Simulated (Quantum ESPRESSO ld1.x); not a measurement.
Input file for ld1.x (Quantum ESPRESSO 7.5):

```
 &input
    zed=85.0,
    iswitch=1,
    rel=1,
    lsd=1,
    dft='PZ',
    config='[Xe] 4f14 5d9.75 6s2 6p5 7p0.25 7s0 6d0',
    verbosity='high',
    prefix='ld1',
    max_out_wfc=37,
    file_charge='ld1.rho',
 /
```

Standard output:

```
     Program LD1 v.7.5 starts

     --------------------------- All-electron run ----------------------------

     scalar relativistic calculation

     atomic number is 85.00
     dft =PZ   lsd =1 sic =0 latt =0  beta=0.20 tr2=1.0E-14
     Exchange-correlation= PZ
                           (   1   1   0   0   0   0   0)
     mesh =2131 r(mesh) =  99.22091 a.u. xmin = -8.00 dx = 0.00800
     1 Ry =  13.60569312 eV, c = 137.03599908

     n l     nl                  e(Ry)          e(Ha)          e(eV)
     1 0     1S 1( 1.00)   -7046.621169903   -3523.310584951 -95874.1651917
     2 0     2S 1( 1.00)   -1277.766284261    -638.883142130 -17384.8959466
     2 1     2P 1( 3.00)   -1086.838821920    -543.419410960 -14787.1954852
     3 0     3S 1( 1.00)    -311.911553992    -155.955776996  -4243.7728851
     3 1     3P 1( 3.00)    -257.771250879    -128.885625440  -3507.1565354
     4 0     4S 1( 1.00)     -73.582328996     -36.791164498  -1001.1385876
     4 1     4P 1( 3.00)     -55.853678569     -27.926839284   -759.9280104
     3 2     3D 1( 5.00)    -205.089686458    -102.544843229  -2790.3873366
     5 0     5S 1( 1.00)     -13.951491796      -6.975745898   -189.8197160
     5 1     5P 1( 3.00)      -8.813168007      -4.406584004   -119.9092593
     4 2     4D 1( 5.00)     -36.139115708     -18.069557854   -491.6977181
     4 3     4F 1( 7.00)     -14.554686878      -7.277343439   -198.0266032
     5 2     5D 1( 5.00)      -3.125951137      -1.562975569    -42.5307319
     6 0     6S 1( 1.00)      -1.600869075      -0.800434537    -21.7809334
     6 1     6P 1( 3.00)      -0.630328401      -0.315164201     -8.5760548
     7 1     7P 1( 0.25)      -0.040137853      -0.020068926     -0.5461033
     7 0     7S 1( 0.00)      -0.112476857      -0.056238428     -1.5303256
     6 2     6D 1( 0.00)      -0.014411579      -0.007205789     -0.1960795
     1 0     1S 2( 1.00)   -7046.619554985   -3523.309777492 -95874.1432196
     2 0     2S 2( 1.00)   -1277.763158093    -638.881579047 -17384.8534129
     2 1     2P 2( 3.00)   -1086.835675035    -543.417837518 -14787.1526697
     3 0     3S 2( 1.00)    -311.909303274    -155.954651637  -4243.7422626
     3 1     3P 2( 3.00)    -257.768844271    -128.884422136  -3507.1237918
     4 0     4S 2( 1.00)     -73.578413702     -36.789206851  -1001.0853173
     4 1     4P 2( 3.00)     -55.849641092     -27.924820546   -759.8730777
     3 2     3D 2( 5.00)    -205.086841257    -102.543420628  -2790.3486257
     5 0     5S 2( 1.00)     -13.935884289      -6.967942145   -189.6073650
     5 1     5P 2( 3.00)      -8.795645635      -4.397822818   -119.6708553
     4 2     4D 2( 5.00)     -36.134537357     -18.067268679   -491.6354264
     4 3     4F 2( 7.00)     -14.549517609      -7.274758805   -197.9562717
     5 2     5D 2( 4.75)      -3.104130001      -1.552065000    -42.2338402
     6 0     6S 2( 1.00)      -1.563983154      -0.781991577    -21.2790748
     6 1     6P 2( 2.00)      -0.594464240      -0.297232120     -8.0880980
     7 1     7P 2( 0.00)      -0.032534952      -0.016267476     -0.4426606
     7 0     7S 2( 0.00)      -0.101811986      -0.050905993     -1.3852226
     6 2     6D 2( 0.00)      -0.008799372      -0.004399686     -0.1197216

     final scf error:  3.9E-15 reached in  36 iterations

     Etot =  -45711.196409 Ry,  -22855.598204 Ha, -621932.510621 eV
     Total magnetization:    1.50 Bohr mag.

     Ekin =   52245.265132 Ry,   26122.632566 Ha,  710833.044513 eV
     Encl = -114575.307541 Ry,  -57287.653770 Ha,-1558876.473875 eV
     Eh   =   17417.038524 Ry,    8708.519262 Ha,  236970.881263 eV
     Exc  =    -798.192523 Ry,    -399.096262 Ha,  -10859.962522 eV

     normalization and overlap integrals

     s(1S/1S) =  1.000000  <r> =   0.0153  <r2> =    0.0003  r(max) =   0.0093
     s(1S/2S) = -0.044523
     s(1S/3S) = -0.019521
     s(1S/4S) = -0.009785
     s(1S/5S) = -0.004658
     s(1S/6S) = -0.001819
     s(1S/7S) = -0.000481
     s(2S/2S) =  1.000000  <r> =   0.0643  <r2> =    0.0049  r(max) =   0.0542
     s(2S/3S) = -0.012689
     s(2S/4S) = -0.006054
     s(2S/5S) = -0.002850
     s(2S/6S) = -0.001111
     s(2S/7S) = -0.000293
     s(2P/2P) =  1.000000  <r> =   0.0588  <r2> =    0.0042  r(max) =   0.0455
     s(2P/3P) = -0.009770
     s(2P/4P) = -0.004428
     s(2P/5P) = -0.001961
     s(2P/6P) = -0.000631
     s(2P/7P) = -0.000094
     s(3S/3S) =  1.000000  <r> =   0.1660  <r2> =    0.0315  r(max) =   0.1534
     s(3S/4S) = -0.004455
     s(3S/5S) = -0.002020
     s(3S/6S) = -0.000782
     s(3S/7S) = -0.000206
     s(3P/3P) =  1.000000  <r> =   0.1686  <r2> =    0.0330  r(max) =   0.1546
     s(3P/4P) = -0.003705
     s(3P/5P) = -0.001581
     s(3P/6P) = -0.000506
     s(3P/7P) = -0.000075
     s(4S/4S) =  1.000000  <r> =   0.3634  <r2> =    0.1490  r(max) =   0.3442
     s(4S/5S) = -0.001448
     s(4S/6S) = -0.000549
     s(4S/7S) = -0.000144
     s(4P/4P) =  1.000000  <r> =   0.3887  <r2> =    0.1716  r(max) =   0.3640
     s(4P/5P) = -0.001155
     s(4P/6P) = -0.000363
     s(4P/7P) = -0.000054
     s(3D/3D) =  1.000000  <r> =   0.1529  <r2> =    0.0273  r(max) =   0.1256
     s(3D/4D) = -0.002719
     s(3D/5D) = -0.000966
     s(3D/6D) = -0.000036
     s(5S/5S) =  1.000000  <r> =   0.7874  <r2> =    0.6938  r(max) =   0.7359
     s(5S/6S) = -0.000341
     s(5S/7S) = -0.000089
     s(5P/5P) =  1.000000  <r> =   0.8937  <r2> =    0.8987  r(max) =   0.8166
     s(5P/6P) = -0.000218
     s(5P/7P) = -0.000032
     s(4D/4D) =  1.000000  <r> =   0.4066  <r2> =    0.1906  r(max) =   0.3699
     s(4D/5D) = -0.000780
     s(4D/6D) = -0.000029
     s(4F/4F) =  1.000000  <r> =   0.4178  <r2> =    0.2071  r(max) =   0.3280
     s(5D/5D) =  1.000000  <r> =   1.1190  <r2> =    1.4375  r(max) =   0.9659
     s(5D/6D) = -0.000016
     s(6S/6S) =  1.000000  <r> =   1.9270  <r2> =    4.1805  r(max) =   1.7046
     s(6S/7S) = -0.000043
     s(6P/6P) =  1.000000  <r> =   2.5497  <r2> =    7.4358  r(max) =   2.1326
     s(6P/7P) = -0.000013
     s(7P/7P) =  1.000000  <r> =  12.0338  <r2> =  165.0618  r(max) =  10.4787
     s(7S/7S) =  1.000000  <r> =   6.5529  <r2> =   50.2849  r(max) =   5.0599
     s(6D/6D) =  1.000000  <r> =  14.9177  <r2> =  260.9985  r(max) =  13.5359
     s(1S/1S) =  1.000000  <r> =   0.0153  <r2> =    0.0003  r(max) =   0.0093
     s(1S/2S) = -0.044523
     s(1S/3S) = -0.019521
     s(1S/4S) = -0.009785
     s(1S/5S) = -0.004659
     s(1S/6S) = -0.001823
     s(1S/7S) = -0.000469
     s(2S/2S) =  1.000000  <r> =   0.0643  <r2> =    0.0049  r(max) =   0.0542
     s(2S/3S) = -0.012689
     s(2S/4S) = -0.006054
     s(2S/5S) = -0.002851
     s(2S/6S) = -0.001113
     s(2S/7S) = -0.000286
     s(2P/2P) =  1.000000  <r> =   0.0588  <r2> =    0.0042  r(max) =   0.0455
     s(2P/3P) = -0.009770
     s(2P/4P) = -0.004428
     s(2P/5P) = -0.001961
     s(2P/6P) = -0.000628
     s(2P/7P) = -0.000089
     s(3S/3S) =  1.000000  <r> =   0.1660  <r2> =    0.0315  r(max) =   0.1534
     s(3S/4S) = -0.004455
     s(3S/5S) = -0.002021
     s(3S/6S) = -0.000784
     s(3S/7S) = -0.000201
     s(3P/3P) =  1.000000  <r> =   0.1686  <r2> =    0.0330  r(max) =   0.1546
     s(3P/4P) = -0.003705
     s(3P/5P) = -0.001582
     s(3P/6P) = -0.000503
     s(3P/7P) = -0.000072
     s(4S/4S) =  1.000000  <r> =   0.3634  <r2> =    0.1490  r(max) =   0.3442
     s(4S/5S) = -0.001449
     s(4S/6S) = -0.000550
     s(4S/7S) = -0.000141
     s(4P/4P) =  1.000000  <r> =   0.3887  <r2> =    0.1716  r(max) =   0.3640
     s(4P/5P) = -0.001155
     s(4P/6P) = -0.000361
     s(4P/7P) = -0.000051
     s(3D/3D) =  1.000000  <r> =   0.1529  <r2> =    0.0273  r(max) =   0.1256
     s(3D/4D) = -0.002719
     s(3D/5D) = -0.000967
     s(3D/6D) = -0.000026
     s(5S/5S) =  1.000000  <r> =   0.7872  <r2> =    0.6935  r(max) =   0.7359
     s(5S/6S) = -0.000342
     s(5S/7S) = -0.000087
     s(5P/5P) =  1.000000  <r> =   0.8934  <r2> =    0.8981  r(max) =   0.8166
     s(5P/6P) = -0.000217
     s(5P/7P) = -0.000031
     s(4D/4D) =  1.000000  <r> =   0.4066  <r2> =    0.1906  r(max) =   0.3699
     s(4D/5D) = -0.000781
     s(4D/6D) = -0.000021
     s(4F/4F) =  1.000000  <r> =   0.4177  <r2> =    0.2071  r(max) =   0.3280
     s(5D/5D) =  1.000000  <r> =   1.1176  <r2> =    1.4334  r(max) =   0.9659
     s(5D/6D) = -0.000012
     s(6S/6S) =  1.000000  <r> =   1.9264  <r2> =    4.1806  r(max) =   1.6910
     s(6S/7S) = -0.000042
     s(6P/6P) =  1.000000  <r> =   2.5683  <r2> =    7.5628  r(max) =   2.1326
     s(6P/7P) = -0.000012
     s(7P/7P) =  1.000000  <r> =  12.6739  <r2> =  184.1588  r(max) =  10.9064
     s(7S/7S) =  1.000000  <r> =   6.6468  <r2> =   51.7970  r(max) =   5.1415
     s(6D/6D) =  1.000000  <r> =  17.0074  <r2> =  337.9222  r(max) =  15.1401

     ------------------------ End of All-electron run ------------------------
```

Run on one thread of a shared host, so times are rough (Intel(R) Xeon(R) Processor @ 2.60GHz): 1.1 s of CPU time, 1.1 s wall, 36 iterations on 2131 mesh points.
